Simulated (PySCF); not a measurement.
CBrF3, SMILES FC(F)(F)Br. Atoms are numbered in the order given.

```xyz
5

F      1.0784    -0.6226    -1.2766
C      0.0000     0.0000    -0.8233
F     -1.0784    -0.6226    -1.2766
F      0.0000     1.2452    -1.2766
Br     0.0000     0.0000     1.1259
```

The structure is a stationary point at B3LYP-D3(BJ)/def2-SVP.

The numbers are results of PBE/def2-TZVP (PySCF), not measurements.

ESP charges are fitted to the potential on shells at 1.4 to 2.0 van der Waals radii. Atomic charges (e):

| atom | ESP fit | IAO | meta-Löwdin | Mulliken | Löwdin |
|---|---|---|---|---|---|
| F1 | -0.01 | -0.24 | -0.22 | -0.09 | 0.24 |
| C2 | 0.05 | 0.71 | 0.70 | 0.34 | -1.01 |
| F3 | -0.01 | -0.24 | -0.22 | -0.09 | 0.24 |
| F4 | -0.02 | -0.24 | -0.22 | -0.09 | 0.24 |
| Br5 | 0.00 | -0.01 | -0.04 | -0.06 | 0.30 |

Computed Mayer and Wiberg (Löwdin basis) orders of the bonds:
| bond | Mayer | Wiberg |
|---|---|---|
| F1–C2 | 1.20 | 1.85 |
| C2–F3 | 1.20 | 1.85 |
| C2–F4 | 1.20 | 1.85 |
| C2–Br5 | 1.11 | 1.58 |
